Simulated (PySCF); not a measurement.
**Two-component Hartree-Fock for Sg⁸⁸⁺ (seaborgium, charge +88)**

Start: [Ar]. Calculated with PySCF 2.14 in an uncontracted even-tempered set (17 s from 40 bohr⁻², ratio 2.4; 15 p from 52 bohr⁻², ratio 2.4; 4 d from 180 bohr⁻², ratio 2.6; 4 f from 270 bohr⁻², ratio 2.6): generalised Hartree-Fock with the X2C-1e Hamiltonian and a Gaussian nucleus; one run each with spin-orbit coupling (SO) switched off, then screened by Boettger's factors.

| spinor shell | electrons | ε, spin-free (eV) | ε, screened SO (eV) | weight of nominal j (screened SO) | rms radius, screened SO (bohr) |
| --- | --- | --- | --- | --- | --- |
| 1s1/2 | 2 | -174567.7 | -174376.0 | 1.000 | 0.0120 |
| 2s1/2 | 2 | -41434.9 | -41377.2 | 1.000 | 0.0488 |
| 2p1/2 | 2 | -34265.4 | -40422.6 | 1.000 | 0.0401 |
| 2p3/2 | 4 | -34265.4 | -32360.2 | 1.000 | 0.0513 |
| 3s1/2 | 2 | -16198.3 | -16181.5 | 1.000 | 0.121 |
| 3p1/2 | 2 | -14150.6 | -15791.6 | 1.000 | 0.113 |

(1) Where does 3p3/2 lie, and what is the 3p spin-orbit splitting (screened SO)?

| quantity | spin-free | screened SO |
| --- | --- | --- |
| E (hartree) | -29901.22791 | -30128.05234 |
| M_J | 0 | 0 |
| ⟨J²⟩ | 0.000 | 0.000 |
| ⟨L²⟩ | 0.000 | 0.322 |
| ⟨S²⟩ | 0.000 | 0.322 |

Breit and QED terms are absent; they matter most for the inner s and p1/2 levels.

Densities and radii are taken from the X2C orbitals without a picture-change correction, which distorts them close to the nucleus.

Without spin-orbit coupling the j labels of p, d and f shells carry no meaning; the spin-free column gives the mean over the occupied spinors of each nl shell.

## Answers

(1) At -13619.1 eV, 2172.5 eV above 3p1/2.
